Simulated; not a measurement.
Reactions of `NC1=NC1F`.

Computed with an electronic-structure code on PBE0-D4/def2-TZVP structures; ΔE is electronic, products minus reactants. CBS: MP2 limit from def2 TZ/QZ plus the TZ coupled-cluster correction, frozen cores. This one scheme is used for every species, atoms too. Functionals use def2-TZVPP. Open shells (•) are unrestricted, without spin–orbit coupling. Spin–orbit coupling would lower the free atoms: a little for C, F. def2 core potentials past Kr. Bonds to Te are less sure, by a few kJ/mol each and by 10 to 20 or more in all where they break to atoms, as the def2 sets lack core-valence functions. One conformer a species, not always the lowest.

| reaction | CCSD(T)/CBS(def2) (kJ/mol) |
| --- | --- |
| `NC1=NC1F` + H₂Te → `FC1N=C1[TeH]` + NH₃ | 0 |
| `NC1=NC1F` → `NC1(F)C=N1` | 36 |
| `NC1=NC1F` + H₂ → `FC1C=N1` + NH₃ | -26 |
| `NC1=NC1F` → `C=NC(=N)F` | -62 |
| `NC1=NC1F` + CH₄ → `CC1N=C1N` + H–F | ? |
| `NC1=NC1F` → 2 C• + F• + 3 H• + 2 N• | 3188 |
| `NC1=NC1F` → `FC1=NCN1` | ? |

(1) Fill in the missing values. (An estimate is asked.)

Largest T1 diagnostic: 0.014, for `C=NC(=N)F`.

Results:

(1) The calculation gave: `NC1=NC1F` + CH₄ → `CC1N=C1N` + H–F: -20.3 kJ/mol; `NC1=NC1F` → `FC1=NCN1`: -13.5 kJ/mol.

Wall times of runs on species here (2 to 11 atoms): PBE0-D4/def2-TZVPP single point (12 runs), 0.05 to 3.4 s each; PBE0-D4/def2-TZVP vibrational analysis (12 runs), 0.15 s to 1.8 min each. They ran on 2 to 4 threads of various AMD EPYC, Arm Neoverse and Intel Xeon processors (where recorded). Some hosts were shared, so the times are rough. The program was a development build.
